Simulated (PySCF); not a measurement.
Highest harmonic wavenumber (cm⁻¹) of eight silicon and germanium compounds: PBE-D3(BJ) beside ωB97X-D3(BJ), computed with PySCF for isolated molecules in the bases named; differences from unrounded values. The eight are the first of their class met in an unordered collection, after screening for sound electronic states; none was chosen by its value. Each level has its own optimised geometry.

```
molecule                                             basis  ωB97X-D3(BJ)  PBE-D3(BJ)  difference
------------------------------------------------  --------  ------------  ----------  ----------
C2H7FOSi2, SMILES C=C[Si@H](F)[SiH2]O             def2-SVP          3927        3757        -170
C2H8O2Si, SMILES CO[SiH2]OC                       def2-SVP          3159        3032        -127
C₃H₁₀OSi₂, SMILES [SiH2](C=C)CO[SiH3]             def2-SVP          3238        3138        -101
Si(F)(Cl)(Me)2 (C2H6ClFSi), SMILES C[Si](C)(F)Cl  def2-SVP          3184        3090         -94
C3H6F2Si, SMILES F/C=C\[SiH2]CF                   def2-SVP          3229        3118        -110
C₂H₆OSi₂, SMILES O[SiH2][SiH2]C#C                 def2-SVP          3888        3678        -210
CH6FNOSi, SMILES C[Si](N)(O)F                     def2-SVP          3943        3775        -168
C₃H₄ClFSi, SMILES ClC1=C(F)[SiH2]C1               def2-SVP          3167        3055        -113
```

PBE-D3(BJ) lies below ωB97X-D3(BJ) in 8 and above it in 0 of the eight; the mean signed difference is -137 and the largest -210 cm⁻¹.
